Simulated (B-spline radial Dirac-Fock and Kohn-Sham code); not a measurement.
The computed values come from a radial finite-basis atomic code: multi-electron Dirac-Fock with separately optimised hole states, Breit and Lamb-shift corrections added in first order. Correlation energy is missing from these numbers.

Question: An atom or ion in its tabulated ground configuration has these computed binding energies (the last is its least bound level). Which is it?

| level | binding energy (eV) |
| --- | --- |
| K | 5065.5 |
| L1 | 662.9 |
| L2 | 561.1 |
| M1 | 149.6 |
| M2,3 | 119.6 |

Answer: Ti⁵⁺: Z = 22 with 17 electrons, [Ne] 3s2 3p5. The hydrogen-like estimate √(E/Ry) = 19.3 for the K level lies 2.7 below Z; the outermost level, at 119.6 eV, points to the charge.

Question: An atom or ion in its tabulated ground configuration has these computed binding energies (the last is its least bound level). Which is it?

```
level  binding energy (eV)
    K             125097.7
   L1              23942.0
   M4               4228.8
   N6                591.2
   N7                578.1
   O1                499.0
 O6,7                117.3
```

Answer: Am⁸⁺: Z = 95 with 87 electrons, [Xe] 4f14 5d10 5f3 6s2 6p4. The hydrogen-like estimate √(E/Ry) = 95.9 for the K level lies 0.9 above Z (screening lowers it, relativity raises it); the outermost level, at 117.3 eV, points to the charge.

Question: An atom or ion in its tabulated ground configuration has these computed binding energies (the last is its least bound level). Which is it?

```tsv
level	binding energy (eV)
L3	4162.3
M4	566.0
N2	143.9
N3	135.3
N5	59.09
O1	32.47
O2,3	24.04
```

Answer: Sb²⁺: Z = 51 with 49 electrons, [Kr] 4d10 5s2 5p1.
